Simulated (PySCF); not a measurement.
## Complete the spectrum of C6H8O2

Species: C₆H₈O₂.
SMILES: `C=C=C(C)C(=O)OC`

Method: PySCF 2.14.0, density-fitted response routines, TDDFT B3LYP/def2-SVPD, vertical, gas phase, core orbitals frozen in the response. The structure is a single GFN2-xTB conformer in the gas phase; no vibrational or solvent corrections. Torsions of this conformer, `[CH2:1]=[C:2]=[C:3]([CH3:4])[C:5](=[O:6])[O:7][CH3:8]`: C2–C3–C5–O6 -179°, C3–C5–O7–C8 180°.

Orbital energies (eV): HOMO-3 -8.57, HOMO-2 -8.46, HOMO-1 -7.50, HOMO -7.46, LUMO -1.28, LUMO+1 -0.22, LUMO+2 0.39.

Lowest singlets, with some entries withheld (?).

```
state  E (eV)       f    main configurations (H = HOMO, L = LUMO)
   S1    4.82  0.0000                                 H-1→L (98%)
   S2    5.68  0.0004                    H-2→L (79%), H→L+1 (17%)
   S3       ?       ?                                           ?
   S4    5.87   0.016                    H→L+1 (75%), H-2→L (15%)
   S5    6.61   0.027                  H-3→L (65%), H-1→L+1 (30%)
   S6       ?       ?                                           ?
   S7    6.92  0.0003                                 H→L+2 (94%)
   S8    7.17   0.270  H-1→L+2 (59%), H-1→L+1 (14%), H-2→L+1 (9%)
```

Supply the missing values.

- S3: E = 5.85 eV; f = 0.222; H→L (82%)
- S6: E = 6.85 eV; f = 0.207; H-1→L+1 (37%), H-1→L+2 (32%), H-3→L (21%)

What is the mean static polarisability from the same response equations?

84.6 au (12.54 Å³), with principal values 56.3, 82.7 and 114.8 au.

How far apart are S4 and S5, in eV and cm⁻¹?

6.612 − 5.868 = 0.744 eV, or about 6000 cm⁻¹.

Where do the lowest triplets lie (Tamm–Dancoff)?

T1 4.00 eV, H→L (94%); T2 4.47 eV, H-1→L (96%); T3 4.83 eV, H-1→L+1 (66%), H-2→L+1 (23%). E(S1) − E(T1) = +0.82 eV.

Time: 41 s wall. Hardware: Arm Neoverse V1, one thread, shared host.
